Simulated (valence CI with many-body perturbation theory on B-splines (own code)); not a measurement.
# Og86+: magnetic and hyperfine properties of the levels

Computed by configuration interaction combined with many-body perturbation theory (CI+MBPT): four valence electrons over a frozen Dirac-Fock core [Ar] 3d10, radial functions for each j: 11 s, 11 p, 10 d, 8 f, 5 g, 2 h, with the one-electron correlation potential Σ1 (screened to all orders), the two-electron term Σ2, the three-electron term Σ3, Breit, model QED; selected single and double excitations, second order for the rest, scaled by the run's own slope (own B-spline code, finite nucleus).

The last digits are not significant, and no measured levels were compared; by estimate large intervals hold to a few tenths of a per cent, small ones and those within an open d or f shell to about a per cent. Among the levels kept, up to 260 cm⁻¹ of a level comes from second order outside the variational space, and about a tenth of that is noise between levels of different J, which matters for small intervals. The list stops below the first excitations out of the core. The start configuration was taken from a lighter ion of the sequence.

A/g_I is the dipole constant over the nuclear g factor μ/I (μ in nuclear magnetons, uniformly magnetised nucleus), B/Q the quadrupole constant per barn. Both hold the static response of the core; the bare values leave it out. Large factors of s and p1/2 electrons are usually good to 5 to 10 %; those of open d and f shells near neutrality can be off by tens of per cent, and small factors of p3/2, d and f electrons come from cancelling terms and can be off by a factor of two or in sign, in half-filled shells by more. B is blank for J = 1/2, where it vanishes, and for nearly pure S terms. Energies count from the lowest level. Levels with J = 0 are left out.

Levels are named by their leading jj configuration (3d3/2^4 stands for four electrons in 3d with j = 3/2), which in mixed levels can hold well under half, so a name can repeat and another be missing. Letters in brackets count levels of one name in rising energy.

| Level | E (Ry) | g | A/g_I (MHz) | A/g_I bare | B/Q (MHz/b) | B/Q bare |
| --- | --- | --- | --- | --- | --- | --- |
| (4s^2 4p1/2 4p3/2) J=1 | 96.32 | 1.486 | -3550000 | -3480000 | 467000 | 457000 |
| (4s^2 4p1/2 4p3/2) J=2 | 96.82 | 1.150 | 4270000 | 4170000 | 908000 | 889000 |
| (4s 4p1/2^2 4p3/2) J=2 | 112.65 | 1.490 | 8440000 | 8230000 | 914000 | 894000 |
| (4s 4p1/2^2 4p3/2) J=1 | 114.53 | 1.126 | -7550000 | -7380000 | 490000 | 480000 |
| (4s^2 4p1/2 4d3/2) J=2 | 119.75 | 0.747 | 4160000 | 4070000 | 197000 | 194000 |
| (4s^2 4p1/2 4d3/2) J=1 | 122.49 | 0.834 | -3920000 | -3820000 | 98700 | 97300 |
| (4s 4p1/2^2 4d3/2) J=1 | 136.27 | 0.474 | -7950000 | -7760000 | 90300 | 89000 |
| (4s 4p1/2^2 4d3/2) J=2 | 136.88 | 1.094 | 8310000 | 8120000 | 178000 | 176000 |
| (4s^2 4p1/2 4d5/2) J=2 | 137.39 | 1.276 | -2540000 | -2480000 | 124000 | 120000 |
| (4s^2 4p1/2 4d5/2) J=3 | 137.60 | 1.095 | 2720000 | 2660000 | 139000 | 134000 |
| (4s 4p1/2^2 4d5/2) J=3 | 153.57 | 1.321 | 5460000 | 5330000 | 136000 | 132000 |
| (4s 4p1/2^2 4d5/2) J=2 | 154.69 | 1.041 | -5340000 | -5210000 | 112000 | 108000 |
| (4s^2 4p1/2 4f5/2) J=3 | 161.66 | 0.808 | 2700000 | 2640000 | 53000 | 46300 |
| (4s^2 4p1/2 4f5/2) J=2 | 162.70 | 0.875 | -2630000 | -2560000 | 30300 | 25300 |
| (4s^2 4p1/2 4f7/2) J=3 | 167.56 | 1.190 | -1900000 | -1860000 | 41000 | 30700 |
| (4s^2 4p1/2 4f7/2) J=4 | 167.65 | 1.068 | 2020000 | 1980000 | 38500 | 27000 |
| (4s 4p1/2^2 4f5/2) J=2 | 178.24 | 0.647 | -5410000 | -5280000 | 21800 | 16900 |
| (4s 4p1/2^2 4f5/2) J=3 | 178.52 | 1.041 | 5450000 | 5320000 | 29900 | 23800 |
| (4s 4p1/2^2 4f7/2) J=4 | 183.86 | 1.239 | 4120000 | 4020000 | 21900 | 10700 |
| (4s 4p1/2^2 4f7/2) J=3 | 184.46 | 1.013 | -4030000 | -3920000 | 20300 | 10300 |
| (4s^2 4p3/2^2) J=2 | 193.69 | 1.315 | 368000 | 353000 | 30700 | 30100 |
| (4s 4p1/2 4p3/2^2) J=2 [a] | 208.13 | 1.544 | 4230000 | 4120000 | 86300 | 84600 |
| (4s 4p1/2 4p3/2^2) J=3 | 209.49 | 1.313 | 8320000 | 8110000 | 12400 | 12400 |
| (4s 4p1/2 4p3/2^2) J=1 [a] | 211.39 | 1.303 | 4620000 | 4510000 | -627000 | -614000 |
| (4s 4p1/2 4p3/2^2) J=2 [b] | 211.42 | 1.084 | 648000 | 626000 | -44700 | -43900 |
| (4s 4p1/2 4p3/2^2) J=1 [b] | 211.65 | 1.320 | 8000000 | 7810000 | 546000 | 534000 |
| (4s^2 4p3/2 4d3/2) J=2 | 218.36 | 1.046 | 177000 | 172000 | -16700 | -16300 |
| (4s^2 4p3/2 4d3/2) J=3 | 218.58 | 1.059 | 333000 | 325000 | 1100000 | 1080000 |
| (4s^2 4p3/2 4d3/2) J=1 | 218.69 | 1.071 | 379000 | 370000 | -446000 | -437000 |
| (4p1/2^2 4p3/2^2) J=2 | 227.72 | 1.303 | 588000 | 561000 | 30900 | 30300 |
| (4s 4p1/2 4p3/2 4d3/2) J=1 [a] | 231.24 | 1.084 | 2630000 | 2570000 | -429000 | -420000 |
| (4s 4p1/2 4p3/2 4d3/2) J=2 [a] | 231.30 | 1.051 | 2250000 | 2190000 | -119000 | -117000 |
| (4s 4p1/2 4p3/2 4d3/2) J=3 [a] | 231.73 | 1.100 | 4700000 | 4590000 | 441000 | 433000 |
| (4s 4p1/2 4p3/2 4d3/2) J=4 | 232.97 | 1.127 | 6300000 | 6150000 | 1040000 | 1020000 |

Timing: the run behind this took 67 s of wall time on one thread of AMD EPYC 9R45 (Zen 5). The host was shared with other jobs, which can slow a run.
